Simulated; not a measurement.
A set of 12 reactions (isomerisation), with CCSD(T)/CBS values in kJ/mol:

| reaction | ΔE |
| --- | --- |
| `COBS` → `BSCO` | 157.1 |
| `CNBCN` → `CNB(C)N` | -174.4 |
| `FC(Cl)C[SiH3]` → `C[SiH2]C(F)Cl` | -13.2 |
| `BOC(C)C` → `CC(C)BO` | -56.2 |
| `O[SiH2]CS` → `C[SiH](O)S` | -128.6 |
| `[OH][Al]1[CH2][CH]1[SiH3]` → `O/C=[C](\[AlH2])[SiH3]` | 103.6 |
| `O[SiH2]CS` → `CO[SiH2]S` | -13.5 |
| `C[Si]1(F)CCO1` → `C/C([SiH3])=C(/O)F` | 370.7 |
| `FC(Cl)C[SiH3]` → `FC([SiH3])CCl` | 32.8 |
| `CB[SiH](C)F` → `BC(C)(F)[SiH3]` | 256.7 |
| `CC(=O)[SiH2]N` → `C/C(O)=N\[SiH3]` | 0.0 |
| `B/C=C(/O)OC` → `CBOC(C)=O` | -284.5 |

Isolated molecules relaxed with PBE0-D4/def2-TZVP; ΔE leaves out vibrations. CCSD(T)/CBS is the MP2 limit (def2-TZVPP, def2-QZVPP) plus CCSD(T) − MP2 in def2-TZVPP, frozen cores. This one scheme is used for every species. Double bonds are as drawn, so ΔE can hold a change between cis and trans. Functionals use def2-TZVPP. B3LYP here is the variant with VWN-RPA as its local correlation; programs differ in this. One conformer a species, not always the lowest. Close contacts that the SMILES don't draw, and that count in the energies: H···Al 1.90 Å in `[OH][Al]1[CH2][CH]1[SiH3]`.

Task: Give the mean, mean absolute and largest difference (level minus CCSD(T)/CBS, kJ/mol) for: r2SCAN-D4, PBE0-D4, B3LYP-D4, ωB97X-V, ωB97M-V, PBE, r2SCAN, PBE0, CCSD/def2-TZVPP, CCSD(T)/def2-TZVPP, HF/def2-QZVPP, MP2/def2-QZVPP, SCS-MP2/def2-QZVPP, MP2/CBS(def2). (Estimate.)

Result: Computed: 
| level | mean | mean absolute | largest |
| --- | --- | --- | --- |
| r2SCAN-D4 | -3.0 | 5.1 | -16.1 |
| PBE0-D4 | -3.2 | 5.0 | -19.4 |
| B3LYP-D4 | -4.7 | 7.6 | -25.5 |
| ωB97X-V | -2.2 | 4.1 | -10.1 |
| ωB97M-V | -2.0 | 3.2 | -11.3 |
| PBE | -4.9 | 8.3 | -36.3 |
| r2SCAN | -2.9 | 5.0 | -15.9 |
| PBE0 | -2.8 | 4.7 | -18.9 |
| CCSD/def2-TZVPP | -0.4 | 2.9 | -7.6 |
| CCSD(T)/def2-TZVPP | -1.1 | 3.0 | -7.4 |
| HF/def2-QZVPP | -3.8 | 13.2 | -54.4 |
| MP2/def2-QZVPP | 1.7 | 5.1 | 13.9 |
| SCS-MP2/def2-QZVPP | 0.8 | 2.3 | 6.4 |
| MP2/CBS(def2) | 2.0 | 5.5 | 16.3 |

The largest T1 diagnostic in the set is 0.014, for `CBOC(C)=O` (customary mark 0.02).

CCSD(T)/CBS is a level of theory with its own doubt, and the functionals carry their triple-zeta basis error, so these figures describe this set and don't rank the functionals.

Wall times of runs on species here (9 to 14 atoms): PBE0-D4/def2-TZVPP single point (22 runs), 1.2 to 3.8 s each on 2 to 4 threads, plus one NVIDIA H100 GPU for 2 of the runs; wB97X-V/def2-TZVPP single point (22 runs), 2.9 to 10 s each on 2 to 4 threads, plus one NVIDIA H100 GPU for 2 of the runs; MP2/def2-QZVPP single point (21 runs), 4.4 to 40 s each on 2 to 4 threads, plus one NVIDIA H100 GPU for 2 of the runs; CCSD(T)/def2-TZVPP single point (22 runs), 2 s to 5.2 min each on 2 to 4 threads, plus one NVIDIA H100 GPU for 3 of the runs. They ran on various AMD EPYC, Arm Neoverse and Intel Xeon processors (where recorded). Some hosts and some GPUs were shared with other jobs. The program was a development build.
